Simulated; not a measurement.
`N[SiH](N)N` + `C=C[Si](O)(O)O[SiH3]` → `N[SiH](N)O[SiH3]` + `C=C[Si](N)(O)O`  (redistribution)

Calculated with an electronic-structure code (gas phase, PBE0-D4/def2-TZVP geometries, no zero-point term in ΔE). CCSD(T)/CBS adds triple-zeta CCSD(T) − MP2 to the extrapolated MP2 energy (def2 sets, frozen cores). DFT in def2-TZVPP. B3LYP here is the variant with VWN-RPA as its local correlation; programs differ in this. One conformer a species, not always the lowest.

```
             level  ΔE (kJ/mol)  difference from CCSD(T)/CBS
            PBE-D4         -2.0                         -0.7
         r2SCAN-D4         -2.1                         -0.8
           PBE0-D4         -1.6                         -0.3
          B3LYP-D4         -1.5                         -0.2
           ωB97X-V         -1.6                         -0.3
           ωB97M-V         -1.8                         -0.5
            B2PLYP         -1.0                          0.3
               PBE         -1.3                          0.0
            r2SCAN         -2.1                         -0.8
              PBE0         -1.1                          0.2
             B3LYP         -0.4                          0.9
     HF/def2-TZVPP          0.3                          1.6
    MP2/def2-TZVPP         -1.9                         -0.6
SCS-MP2/def2-TZVPP         -1.5                         -0.2
   CCSD/def2-TZVPP         -1.2                          0.1
CCSD(T)/def2-TZVPP         -1.6                         -0.3
     HF/def2-QZVPP          0.7                          2.0
    MP2/def2-QZVPP         -1.6                         -0.3
SCS-MP2/def2-QZVPP         -1.1                          0.2
      HF/CBS(def2)          0.7                          2.0
     MP2/CBS(def2)         -1.6                         -0.3
    CCSD/CBS(def2)         -0.8                          0.5
       CCSD(T)/CBS         -1.3                            0
```

Largest T1 diagnostic among the species: 0.012.

CCSD(T)/CBS has its own doubt, a few kJ/mol and more with outer-core shells, so smaller differences from it don't rank the levels.

Wall-clock times of runs on species here (11 to 15 atoms): PBE0-D4/def2-TZVPP single point (4 runs), 1.8 to 5 s each on 2 to 4 threads, plus one NVIDIA H100 GPU for 3 of the runs; r2SCAN-D4/def2-TZVPP single point (4 runs), 2.9 to 7 s each on 2 to 4 threads, plus one NVIDIA H100 GPU for 3 of the runs; MP2/def2-QZVPP single point (4 runs), 3.1 to 16 s each on 2 to 4 threads, plus one NVIDIA H100 GPU for 3 of the runs; PBE0-D4/def2-TZVP vibrational analysis, 89 s on 4 threads. They ran on AMD EPYC 7R13 or Arm Neoverse V1. The hosts and some GPUs were shared, and the program was a development build.
